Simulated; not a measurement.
`BOB[SiH3]` + `C=N` → `C=NB[SiH3]` + `BO`  (ligand exchange at a B–O bond)

Program: an electronic-structure code. Geometries: PBE0-D4/def2-TZVP. ΔE: electronic, gas phase. CCSD(T)/CBS adds triple-zeta CCSD(T) − MP2 to the extrapolated MP2 energy (def2 sets, frozen cores). This one scheme is used for every species. DFT in def2-TZVPP. Each species was taken in one conformer, which may not be the lowest.

```tsv
species	r2SCAN0 energy (Eh)
`BOB[SiH3]`	-417.99632
`C=N`	-94.59478
`C=NB[SiH3]`	-410.72687
`BO`	-101.87938
```

Work out ΔE.

ΔE = (-410.72687) + (-101.87938) − (-417.99632) − (-94.59478) = -0.01515 Eh = -0.41 eV. CCSD(T)/CBS gives -0.28 eV.

Largest T1 diagnostic among the species: 0.017.

Leaving LDA and LC-ωPBE aside and taking each functional with its dispersion term where it has one, the values, not all of them listed here, spread over 0.36 eV, from PBE-D4 to BHLYP-D4. LDA lies −0.16 eV from PBE without D4. At CCSD(T), def2-SVP lies −0.09 eV from the extrapolated value and def2-TZVPP +0.01 eV.

Wall times of runs on species here: PBE0-D4/def2-TZVP vibrational analysis (4 runs), 11 s to 3.7 min each. They ran on 2 threads of Arm Neoverse V1 or Intel Xeon Platinum 8259CL (where recorded). Some shared hosts; development build.
